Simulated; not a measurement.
All-electron atom: the nobelium ion No90+ in [Ne] 3s2.

All-electron calculation, scalar-relativistic Kohn-Sham, SCAN, spin-polarised, spherical densities, finite nucleus; meta-GGA in the generalised Kohn-Sham scheme; Fermi nuclear charge, rms radius 5.9 fm (estimated from 0.836 A^(1/3) + 0.57 fm). Program: a radial shooting solver on a logarithmic mesh with Libxc functionals.

Energy parts (eV):
| part | energy |
|---|---|
| total | -660402.58 |
| kinetic | 880194.68 |
| electron-nucleus | -1573736.90 |
| Hartree | 39336.06 |
| exchange-correlation | -6196.42 |

Orbitals (lengths in bohr, moments of r in powers of bohr):
orbital	occ.	eigenvalue (eV)	<r^2>
1s	2	-159810.4	0.0001924
2s	2	-38540.65	0.002772
2p	6	-32577.45	0.002615
3s	2	-15619.58	0.01595

The highest occupied level is 3s at -15619.6 eV. Summed over all electrons, <r^2> = 0.05351 bohr^2, which gives a Langevin (diamagnetic) susceptibility term of -0.0424 x 10^-6 cm^3/mol. The density falls to 0.001 e/bohr^3 at r = 0.36 bohr. For comparison, the ionisation energy in NIST's Atomic Spectra Database is 15600 eV (theoretical). In exact Kohn-Sham theory the highest level is minus the ionisation energy, but local and semilocal functionals leave it too shallow, through self-interaction and a potential that decays too fast; potentials with the right tail come closer. The electron density at the nucleus is 1.631e+07 e/bohr^3 (large components only).

Beside tabulated values, note that scalar-relativistic runs lack spin-orbit coupling.

Cost: the run behind this took 0.59 s (wall time) on one thread (processor not recorded).
